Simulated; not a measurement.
The numbers below are computed, except where a source is named.
All-electron atom: Dy4+ in [Xe] 4f7 6p1 (not the ground configuration). Code: a radial shooting solver on a logarithmic mesh with Libxc functionals. Model: scalar-relativistic Kohn-Sham, BLYP, spin-polarised, spherical densities, finite nucleus; open shells are filled with parallel spins first (spin-orbit coupling, left out, can overturn this in heavy ions); Fermi nuclear charge, rms radius 5.2218 fm.

Radial electron density D(r) = 4 pi r^2 rho(r):

```
   r/bohr * D(r) (the largest magnitude, 118, reaches the edge; | marks zero)
 0.001865 |     *
 0.002527 |        *
 0.003398 |             *
 0.004605 |                   *
 0.006191 |                          *
 0.008324 |                                 *
  0.01128 |                                       *
  0.01517 |                                        *
  0.02056 |                                      *
  0.02764 |                                    *
  0.03745 |                                       *
  0.05036 |                                                 *
   0.0677 |                                                      *
  0.09176 |                                              *
   0.1234 |                                         *
   0.1672 |                                               *
   0.2248 |                                          *
   0.3046 |                       *
   0.4096 |                      *
   0.5507 |                       *
   0.7463 |            *
    1.003 |      *
     1.36 |   *
    1.828 | *
    2.478 *
    3.331 *
    4.479 *
     6.07 *
    8.161 *
```

D(r) has 4 maxima, at r = 0.0146, 0.0650, 0.181, 0.488 bohr, and minima at 0.0279, 0.119, 0.352 bohr, inside which lie 1.93, 11.11, 29.35 electrons.

Timing: the run behind this took 0.24 s on one thread (processor not recorded).
